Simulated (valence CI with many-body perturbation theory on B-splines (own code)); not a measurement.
# U⁹⁺: magnetic and hyperfine properties of the levels

Computed by valence CI with perturbative core correlation (CI+MBPT): five valence electrons over a frozen Dirac-Fock core [Xe] 4f14 5d10, radial functions for each j: 7 s, 7 p, 7 d, 7 f, 4 g, 2 h, with the one-electron correlation potential Σ1 (screened to all orders), the two-electron term Σ2, the three-electron term Σ3, Breit, model QED; selected single and double excitations, second order for the rest, scaled by the run's own slope (own B-spline code, finite nucleus).

No measured spectrum was set against this ion. As an estimate, levels hold to about 250 cm⁻¹ or 0.2 % of their energy and the worst to 1 %, as in measured heavy ions of charge 2 to 7; those with d or f electrons hold less well. Core correlation moves these levels by up to 24000 cm⁻¹, and in measured spectra 5 to 20 % of such shifts remained as error; rates that hang on mixing are uncertain with them. Among the levels kept, up to 890 cm⁻¹ of a level comes from second order outside the variational space, and about a tenth of that is noise between levels of different J, which matters for small intervals.

A/g_I is the dipole constant over the nuclear g factor μ/I (μ in nuclear magnetons, uniformly magnetised nucleus), B/Q the quadrupole constant per barn. Both hold the static response of the core; the bare values leave it out. Large factors of s and p1/2 electrons are usually good to 5 to 10 %; those of open d and f shells near neutrality can be off by tens of per cent, and small factors of p3/2, d and f electrons come from cancelling terms and can be off by a factor of two or in sign, in half-filled shells by more. B is blank for J = 1/2, where it vanishes, and for nearly pure S terms. Energies count from the lowest level.

Levels are named by their leading jj configuration (3d3/2^4 stands for four electrons in 3d with j = 3/2), which in mixed levels can hold well under half, so a name can repeat and another be missing. Letters in brackets count levels of one name in rising energy.

| Level | E (cm⁻¹) | g | A/g_I (MHz) | A/g_I bare | B/Q (MHz/b) | B/Q bare |
| --- | --- | --- | --- | --- | --- | --- |
| (6s^2 6p1/2^2 6p3/2) J=3/2 | 0.0 | 1.395 | 4070 | 3190 | 10300 | 9190 |
| (5f5/2 6s^2 6p1/2^2) J=5/2 | 59321 | 0.854 | 1220 | 1380 | -1410 | -1630 |
| (5f7/2 6s^2 6p1/2^2) J=7/2 | 72045 | 1.148 | 368 | 627 | -2010 | -2390 |
| (6s^2 6p1/2 6p3/2^2) J=3/2 | 91422 | 1.433 | -10400 | -10300 | 2410 | 2170 |
| (6s^2 6p1/2 6p3/2^2) J=5/2 | 101300 | 1.178 | 18300 | 16900 | 307 | 283 |
| (6s^2 6p1/2 6p3/2^2) J=1/2 | 115110 | 0.662 | 77600 | 73000 |  |  |
| (5f5/2 6s^2 6p1/2 6p3/2) J=7/2 | 148440 | 0.938 | 10100 | 9470 | -3270 | -3150 |
| (5f5/2 6s^2 6p1/2 6p3/2) J=5/2 [a] | 150560 | 0.921 | 3550 | 3460 | -6560 | -6020 |
| (5f5/2 6s^2 6p1/2 6p3/2) J=3/2 [a] | 155050 | 0.614 | 7100 | 7180 | 1770 | 1370 |
| (5f5/2 6s^2 6p1/2 6p3/2) J=9/2 | 157870 | 1.083 | 8930 | 8420 | 4300 | 3440 |
| (5f7/2 6s^2 6p1/2 6p3/2) J=7/2 [a] | 158490 | 1.200 | -3820 | -3390 | 768 | 358 |
| (5f7/2 6s^2 6p1/2 6p3/2) J=9/2 [a] | 161730 | 1.224 | -3530 | -3200 | 11400 | 9640 |
| (5f7/2 6s^2 6p1/2 6p3/2) J=5/2 [a] | 163120 | 1.073 | -4890 | -4470 | -4790 | -4550 |
| (5f5/2 6s^2 6p1/2 6p3/2) J=5/2 [b] | 164540 | 1.142 | -29.9 | 184 | -2280 | -2080 |
| (5f5/2 6s^2 6p1/2 6p3/2) J=3/2 [b] | 166360 | 0.984 | 2730 | 2780 | -3270 | -2850 |
| (5f7/2 6s^2 6p1/2 6p3/2) J=7/2 [b] | 168140 | 1.118 | 8390 | 8080 | -4700 | -4470 |
| (5f7/2 6s^2 6p1/2 6p3/2) J=11/2 | 170010 | 1.170 | 8240 | 7760 | 7680 | 6210 |
| (5f7/2 6s^2 6p1/2 6p3/2) J=7/2 [c] | 171650 | 1.072 | -4480 | -4220 | 5870 | 4900 |
| (5f5/2 6s^2 6p1/2 6p3/2) J=1/2 | 171660 | 0.337 | -24100 | -21500 |  |  |
| (5f7/2 6s^2 6p1/2 6p3/2) J=9/2 [b] | 173380 | 1.063 | 9250 | 8710 | 2040 | 1430 |
| (5f7/2 6s^2 6p1/2 6p3/2) J=3/2 | 180130 | 1.029 | -15900 | -14200 | 1880 | 1460 |
| (5f7/2 6s^2 6p1/2 6p3/2) J=5/2 [b] | 180670 | 0.978 | 13500 | 13100 | 3230 | 2600 |
| (6s^2 6p3/2^3) J=3/2 | 211980 | 1.269 | 4340 | 3690 | -12700 | -11300 |
| (5f5/2^2 6s^2 6p1/2) J=9/2 | 216120 | 0.809 | 8950 | 8510 | 1700 | 1160 |
| (5f5/2^2 6s^2 6p1/2) J=5/2 | 225300 | 0.683 | 14300 | 13300 | 1070 | 1110 |
| (5f5/2 5f7/2 6s^2 6p1/2) J=11/2 [a] | 227750 | 1.004 | 6770 | 6580 | 76.3 | -448 |
| (5f5/2^2 6s^2 6p1/2) J=7/2 | 228460 | 0.849 | -3600 | -3250 | -497 | -653 |
| (5f5/2 5f7/2 6s^2 6p1/2) J=9/2 [a] | 229090 | 1.046 | 599 | 901 | -508 | -745 |
| (5f5/2^2 6s^2 6p1/2) J=3/2 | 230780 | 0.702 | -12600 | -12000 | 144 | 234 |
| (5f5/2 5f7/2 6s^2 6p1/2) J=7/2 [a] | 231430 | 1.015 | 1420 | 1680 | -900 | -861 |
| (5f5/2 5f7/2 6s^2 6p1/2) J=5/2 [a] | 233820 | 1.146 | -5410 | -4620 | 224 | 352 |
| (5f7/2^2 6s^2 6p1/2) J=11/2 | 237330 | 1.199 | -4810 | -4090 | 544 | -111 |
| (5f5/2 5f7/2 6s^2 6p1/2) J=13/2 | 237840 | 1.112 | 6080 | 6040 | -1590 | -2160 |
| (5f5/2 5f7/2 6s^2 6p1/2) J=9/2 [b] | 237850 | 1.079 | 2340 | 2500 | -175 | -461 |
| (6s^2 6p1/2^2 6d3/2) J=3/2 | 238870 | 0.801 | 86.4 | -89.6 | 326 | -112 |
| (5f5/2 5f7/2 6s^2 6p1/2) J=7/2 [b] | 241160 | 1.220 | -1640 | -1070 | 1540 | 1340 |
| (5f5/2 5f7/2 6s^2 6p1/2) J=3/2 [a] | 243430 | 1.228 | -6190 | -5220 | -110 | 109 |
| (5f7/2^2 6s^2 6p1/2) J=7/2 | 244540 | 1.107 | -7070 | -6450 | -64.8 | -98.4 |
| (5f5/2 5f7/2 6s^2 6p1/2) J=1/2 [a] | 244550 | 2.103 | 21500 | 22200 |  |  |
| (5f5/2 5f7/2 6s^2 6p1/2) J=1/2 [b] | 244960 | 0.259 | 25300 | 22400 |  |  |

Time and hardware: the run behind this took 13 min of wall time on one thread of Intel Xeon at 2.3 GHz. The host was shared with other jobs.
